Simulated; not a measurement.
Exchange energies: the exact (Fock) value of the Kohn-Sham orbitals and density-functional approximations, as 100 (|E| - |E exact|)/|E exact|, negative where the magnitude is too small. Species: Og [Rn] 5f14 6d10 7s2 7p6; K4+ [Ne] 3s2 3p3. All-electron calculation, non-relativistic Kohn-Sham, PBE, spin-polarised, spherical densities, point nucleus. Program: a radial shooting solver on a logarithmic mesh with Libxc functionals. Every spin shell is full or empty, so the densities are truly spherical. Functionals are evaluated on that one density, not self-consistently.

| functional | Og | K4+ |
|---|---|---|
| exact (hartree) | -645.760 | -31.1389 |
| LDA | -3.22 | -7.72 |
| PBEsol | -1.57 | -3.41 |
| RPBE | -0.28 | -0.03 |
| OPTX | +2.29 | +0.12 |
| SOGGA | -1.57 | -3.45 |
| EV93 | -0.64 | +1.06 |
| APBE | +0.14 | +0.54 |
| MS2 | -0.72 | +0.04 |

Timing: of two timed runs behind this, the shorter took 0.19 s of wall time and the longer 0.54 s, on one thread (processor not recorded).
